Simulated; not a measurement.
Fm3+, 97 electrons, occupied as [Rn] 5f11 (the NIST ground configuration). All-electron calculation, Dirac Kohn-Sham, PBE, spin-unpolarised, spherical densities, point nucleus; open shells are shared between the two j in proportion to 2j + 1. Program: a radial shooting solver on a logarithmic mesh with Libxc functionals.

Normalised radial functions P(r) = r R(r) (large component), r in bohr:

r,5d3/2,5d5/2
0.001752,0.0004,0.0001
0.002039,0.0006,0.0002
0.002393,0.0008,0.0003
0.002786,0.0011,0.0004
0.003269,0.0016,0.0007
0.003806,0.0023,0.0010
0.004431,0.0033,0.0016
0.005199,0.0047,0.0024
0.006053,0.0067,0.0037
0.007103,0.0097,0.0056
0.008269,0.0137,0.0085
0.009704,0.0198,0.0129
0.0113,0.0279,0.0190
0.01326,0.0399,0.0284
0.01543,0.0558,0.0412
0.01811,0.0786,0.0602
0.02108,0.1077,0.0850
0.02474,0.1479,0.1203
0.02881,0.1963,0.1640
0.03353,0.2554,0.2188
0.03935,0.3278,0.2878
0.04581,0.4023,0.3616
0.05376,0.4786,0.4408
0.06259,0.5365,0.5064
0.07345,0.5636,0.5478
0.0855,0.5370,0.5406
0.1003,0.4339,0.4624
0.1168,0.2548,0.3078
0.1371,-0.0103,0.0632
0.1596,-0.3018,-0.2200
0.1858,-0.5742,-0.5007
0.218,-0.7605,-0.7159
0.2538,-0.7704,-0.7693
0.2978,-0.5630,-0.6147
0.3467,-0.1754,-0.2704
0.4069,0.3506,0.2310
0.4737,0.8432,0.7274
0.5559,1.2244,1.1397
0.6471,1.3762,1.3363
0.7594,1.3058,1.3133
0.8841,1.0798,1.1199
1.037,0.7720,0.8272
1.208,0.4950,0.5481
1.406,0.2800,0.3213
1.65,0.1330,0.1593
1.921,0.0564,0.0707
2.254,0.0191,0.0253
2.624,0.0056,0.0079
3.08,0.0012,0.0019
3.585,0.0002,0.0004
4.207,0.0000,0.0000
4.898,0.0000,0.0000
5.748,0.0000,0.0000
6.691,0.0000,0.0000
7.852,0.0000,0.0000
9.141,0.0000,0.0000

5d3/2: eigenvalue -175.07 eV, 2 radial nodes at r = 0.136, 0.367 bohr, <r> = 0.727 bohr, 90 % of the charge inside 1.05 bohr. 5d5/2: eigenvalue -160.73 eV, 2 radial nodes at r = 0.142, 0.379 bohr, <r> = 0.755 bohr, 90 % of the charge inside 1.10 bohr.

Time and hardware: the calculation behind this took 0.25 s (wall time) on one thread (processor not recorded).
